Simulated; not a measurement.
Species: At I. Configuration: [Xe] 4f14 5d9 6s2 6p5 7s1 (not the ground configuration). Method: Dirac Kohn-Sham, BP86, spin-unpolarised, spherical densities, point nucleus; open shells are shared between the two j in proportion to 2j + 1; computed with a radial shooting solver on a logarithmic mesh with Libxc functionals.

Unscreened Slater integrals over Kohn-Sham orbitals (cm^-1). Large and small components are both included.

| integral | value |
|---|---|
| F0(7s1/2,7s1/2) | 34758 |
| F0(7s1/2,6p3/2) | 43102 |
| G1(7s1/2,6p3/2) | 4909.9 |
| F0(7s1/2,6p1/2) | 43660 |
| G1(7s1/2,6p1/2) | 2945.2 |
| F0(7s1/2,6s1/2) | 44244 |
| G0(7s1/2,6s1/2) | 1523.0 |
| F0(6p3/2,6p3/2) | 78940 |
| F2(6p3/2,6p3/2) | 42569 |
| F0(6p3/2,6p1/2) | 83694 |
| G2(6p3/2,6p1/2) | 43448 |
| F0(6p3/2,6s1/2) | 88748 |
| G1(6p3/2,6s1/2) | 51704 |
| F0(6p1/2,6p1/2) | 89720 |
| F0(6p1/2,6s1/2) | 96376 |
| G1(6p1/2,6s1/2) | 64568 |
| F0(6s1/2,6s1/2) | 105170 |

Time and hardware: the run behind this took 0.2 s on one thread (processor not recorded).
